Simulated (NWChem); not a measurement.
System: BH4OCl; SMILES of its parts ClB.O

```xyz
7

B      0.8406    -0.4118     0.0000
H      1.4242    -0.6213    -1.0391
H      1.4242    -0.6213     1.0391
Cl    -0.1193     1.1624     0.0000
O     -0.3404    -1.5657     0.0000
H     -0.9036    -1.3916    -0.7711
H     -0.9036    -1.3916     0.7711
```
Atoms are numbered in this order, from 1.

Level: PBE0/def2-SVP (NWChem), optimised geometry, unscaled harmonic frequencies. 

List the harmonic frequencies with IR intensities, and the thermochemistry.


```json
[
 {"frequency (cm⁻¹)": "118", "IR intensity (km/mol)": "69.1"},
 {"frequency (cm⁻¹)": "277", "IR intensity (km/mol)": "40.2"},
 {"frequency (cm⁻¹)": "543", "IR intensity (km/mol)": "164.2"},
 {"frequency (cm⁻¹)": "645", "IR intensity (km/mol)": "32.6"},
 {"frequency (cm⁻¹)": "678", "IR intensity (km/mol)": "4.4"},
 {"frequency (cm⁻¹)": "788", "IR intensity (km/mol)": "207.2"},
 {"frequency (cm⁻¹)": "883", "IR intensity (km/mol)": "1.1"},
 {"frequency (cm⁻¹)": "1054", "IR intensity (km/mol)": "15.0"},
 {"frequency (cm⁻¹)": "1125", "IR intensity (km/mol)": "176.2"},
 {"frequency (cm⁻¹)": "1177", "IR intensity (km/mol)": "72.9"},
 {"frequency (cm⁻¹)": "1635", "IR intensity (km/mol)": "65.0"},
 {"frequency (cm⁻¹)": "2555", "IR intensity (km/mol)": "129.0"},
 {"frequency (cm⁻¹)": "2647", "IR intensity (km/mol)": "174.5"},
 {"frequency (cm⁻¹)": "3769", "IR intensity (km/mol)": "71.3"},
 {"frequency (cm⁻¹)": "3851", "IR intensity (km/mol)": "157.3"}
]
```

```
Quantity                                                                            Value
-----------------------------------------------------------------------  ----------------
zero-point energy                                                           31.1 kcal/mol
thermal correction to the enthalpy at 298.15 K (with zero-point energy)     34.6 kcal/mol
heat capacity Cv                                                         14.6 cal/(mol K)
entropy at 298.15 K and 1 atm (symmetry number 1)                        68.7 cal/(mol K)
dipole moment                                                                      4.55 D
```

Rigid rotor and harmonic oscillator.
